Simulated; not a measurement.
Consider the cleavage of the P–Si bond: `P[SiH2]Cl` + `[NH2][ZnH]` → `P[NH][ZnH]` + `[SiH3]Cl`.

Program: an electronic-structure code. Geometries: PBE0-D4/def2-TZVP. ΔE: electronic, gas phase. CCSD(T)/CBS adds triple-zeta CCSD(T) − MP2 to the extrapolated MP2 energy (def2 sets, frozen cores). This one scheme is used for every species. Functionals use def2-TZVPP. Scalar relativity is left out up to krypton. Each species was taken in one conformer, which may not be the lowest.

`P[SiH2]Cl`:

```xyz
7

P     0.604   -0.947   -1.040
Si    0.036    0.527    0.556
Cl    0.345    2.421   -0.185
H    -0.606   -0.749   -1.757
H     0.076   -2.033   -0.285
H     0.925    0.334    1.727
H    -1.381    0.448    0.985
```

`[NH2][ZnH]`:

```xyz
5

N    -0.708    0.188   -0.401
Zn    0.712   -0.218    0.657
H    -1.081   -0.507   -1.031
H    -0.762    1.091   -0.848
H     1.840   -0.554    1.623
```

`P[NH][ZnH]`:

```xyz
7

P     0.963   -0.421    1.158
N    -0.402    0.387    0.553
Zn   -1.004    0.450   -1.171
H     1.973   -0.050    0.219
H     0.833   -1.716    0.569
H    -0.889    0.871    1.289
H    -1.474    0.479   -2.616
```

`[SiH3]Cl`:

Z-matrix (Å, degrees):
```
Si
Cl 1 2.054
H 1 1.481 2 108.5
H 1 1.481 2 108.5 3 -120.0
H 1 1.481 2 108.5 3 120.0
```

| level | ΔE (kcal/mol) |
| --- | --- |
| LDA (SPW92) | 11.1 |
| r2SCAN-D4 | 10.0 |
| ωB97X-V | 7.9 |
| PBE-QIDH | 8.8 |
| BLYP | 8.3 |
| CAM-B3LYP | 6.8 |
| CCSD(T)/def2-SVP | 5.4 |
| SCS-MP2/def2-TZVPP | 6.4 |

Question: What does CCSD(T)/CBS give? (Best estimate.)

Answer: The calculation gave: +8.8 kcal/mol. The listed levels differ from it by 2.3, 1.2, -0.9, 0.0, -0.5, -2.0, -3.4, -2.4 kcal/mol.

Largest T1 diagnostic among the species: 0.016.

From r2SCAN to r2SCAN0 (25 % exact exchange), in def2-TZVPP and without D4, ΔE moves by −0.7 kcal/mol. At CCSD(T), def2-SVP lies −3.4 kcal/mol from the extrapolated value and def2-TZVPP −0.8 kcal/mol. Leaving LDA and LC-ωPBE aside and taking each functional with its dispersion term where it has one, the values, not all of them listed here, spread over 4.8 kcal/mol, from BHLYP-D4 to PBE-D4.

Wall-clock times of runs on species here (5 to 7 atoms): CCSD(T)/def2-SVP single point (2 runs), 0.91 to 1.1 s each; PBE0-D4/def2-TZVPP single point (4 runs), 1.1 to 3.5 s each; LC-wPBE/def2-TZVPP single point (3 runs), 2 to 3 s each; r2SCAN-D4/def2-TZVPP single point (4 runs), 2.3 to 6 s each; PBE0-D4/def2-TZVP relaxation (4 runs), 5.5 to 23 s each; PBE0-D4/def2-TZVP vibrational analysis (4 runs), 13 to 95 s each. They ran on 2 threads of Arm Neoverse V1 (where recorded). Some hosts were shared, so the times are rough. The program was a development build.
